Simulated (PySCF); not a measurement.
Level of theory: PBE0-D3(BJ)/def2-TZVP (PySCF). Isolated molecules, 0 K electronic values unless said otherwise. One relaxed conformer stands for a flexible species; it need not be the lowest. Excitations are Tamm–Dancoff values on a coarser integration grid. The basis has no diffuse functions, so Rydberg states are missing or too high.

Reference species (SMILES): `C=C[SiH2]C` (C–C–Si–C torsion 120°) (neutral, multiplicity 1).

```
Property                                       Result
-------------------------------------------  --------
HOMO–LUMO gap                                 7.48 eV
HOMO                                         -7.84 eV
brightest of the four lowest singlets (TDA)   7.29 eV
```

Changed species: `C[SiH]1CC1`.

### Question
What does the change do to the HOMO–LUMO gap, HOMO and brightest of the four lowest singlets (TDA)?

### Answer
the HOMO–LUMO gap rises by 0.05 eV, to 7.53 eV; the HOMO rises by 1.19 eV, to -6.65 eV; the brightest of the four lowest singlets (TDA) drops by 0.55 eV, to 6.74 eV.
